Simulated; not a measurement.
Reaction (cleavage of the Al–Si bond): `[CH3][Al]([OH])[SiH3]` + `[GaH2][SeH]` → `[CH3][Al]([OH])[Se][GaH2]` + SiH₄

Gas-phase electronic energies from the program, PBE0-D4/def2-TZVP geometries. CCSD(T)/CBS is the MP2 limit (def2-TZVPP, def2-QZVPP) plus CCSD(T) − MP2 in def2-TZVPP, frozen cores. This one scheme is used for every species. DFT in def2-TZVPP. B3LYP here is the variant with VWN-RPA as its local correlation; programs differ in this. HSE06 is defined as in plane-wave codes. For Ga, Se outer-core shells are correlated without core-valence functions, which leaves a few kJ/mol of doubt a bond. Scalar relativity is left out up to krypton. One conformer a species, not always the lowest. Close contacts that the SMILES don't draw, and that count in the energies: Ga···O 2.10 Å in `[CH3][Al]([OH])[Se][GaH2]`.

`[CH3][Al]([OH])[SiH3]`:

```xyz
11

C    -1.516   -0.114    1.343
Al   -0.365   -0.415   -0.193
O    -0.849   -1.613   -1.301
Si    1.724    0.815   -0.621
H    -2.394   -0.764    1.321
H    -1.862    0.924    1.380
H    -0.981   -0.298    2.279
H    -0.346   -1.829   -2.084
H     1.488    2.286   -0.706
H     2.716    0.606    0.475
H     2.385    0.403   -1.893
```

`[GaH2][SeH]`:

Cartesian coordinates in Å:
```
Ga 0.515 0.207 0.466
Se -1.604 0.135 -0.481
H 1.640 -0.669 -0.167
H 0.658 1.153 1.698
H -1.209 -0.827 -1.517
```

`[CH3][Al]([OH])[Se][GaH2]`:

Cartesian coordinates in Å:
```
C -2.313 -0.313 0.266
Al -0.383 -0.300 0.388
O 0.574 0.594 -0.790
Se 1.264 -1.136 1.678
Ga 2.481 0.148 -0.023
H -2.645 -0.704 -0.701
H -2.721 0.697 0.367
H -2.755 -0.933 1.049
H 0.350 1.129 -1.551
H 3.135 -0.721 -1.151
H 3.012 1.539 0.467
```

SiH₄:

Z-matrix (Å, degrees):
```
Si
H 1 1.485
H 1 1.485 2 109.5
H 1 1.485 2 109.5 3 -120.0
H 1 1.485 2 109.5 3 120.0
```

Task: Is it downhill or uphill in electronic energy at CCSD(T)/CBS, and by how much? (Estimate.)

Result: Computed: Downhill: ΔE = -37.9 kcal/mol.

Task: What do these levels give: HSE06-D4, BHLYP-D4, ωB97X-V, B3LYP, MP2/def2-TZVPP, SCS-MP2/def2-TZVPP? (Estimate.)

Result: The calculation gave: HSE06-D4 -35.1, BHLYP-D4 -38.7, ωB97X-V -36.5, B3LYP -32.6, MP2/def2-TZVPP -41.3, SCS-MP2/def2-TZVPP -39.9 kcal/mol.

Task: What do rigid-rotor, harmonic-oscillator terms from PBE0-D4/def2-TZVP frequencies (298.15 K, 1 bar) make of the CCSD(T)/CBS value? (An estimate is asked.)

Result: Computed: ΔZPE = +1.0 kcal/mol, ΔH = -37.0 kcal/mol, ΔS = -56 J/(mol·K), ΔG = -33.1 kcal/mol. Modes under 50 cm⁻¹ make the entropy rough.

Largest T1 diagnostic among the species: 0.013.

From r2SCAN to r2SCAN0 (25 % exact exchange), in def2-TZVPP and without D4, ΔE moves by −1.5 kcal/mol. At CCSD(T), def2-SVP lies −2.0 kcal/mol from the extrapolated value and def2-TZVPP −0.1 kcal/mol.

Wall-clock times of runs on species here (5 to 11 atoms): HSE06-D4/def2-TZVPP single point, 2.1 s on 2 threads; BHLYP-D4/def2-TZVPP single point (4 runs), 0.5 to 5 s each on 2 threads, plus one NVIDIA H100 GPU for one of the runs; wB97X-V/def2-TZVPP single point (4 runs), 1.9 to 8 s each on 2 threads, plus one NVIDIA H100 GPU for one of the runs; MP2/def2-QZVPP single point (3 runs), 9 to 27 s each on 2 threads, plus one NVIDIA H100 GPU for one of the runs; CCSD(T)/def2-TZVPP single point (4 runs), 1 s to 4.5 min each on 2 threads, plus one NVIDIA H100 GPU for one of the runs; PBE0-D4/def2-TZVP vibrational analysis (4 runs), 9 s to 3.2 min each on 2 threads, plus one NVIDIA H100 GPU for one of the runs. They ran on AMD EPYC 7R13 or Intel Xeon Platinum 8488C (where recorded). Some hosts and some GPUs were shared with other jobs. The program was a development build.
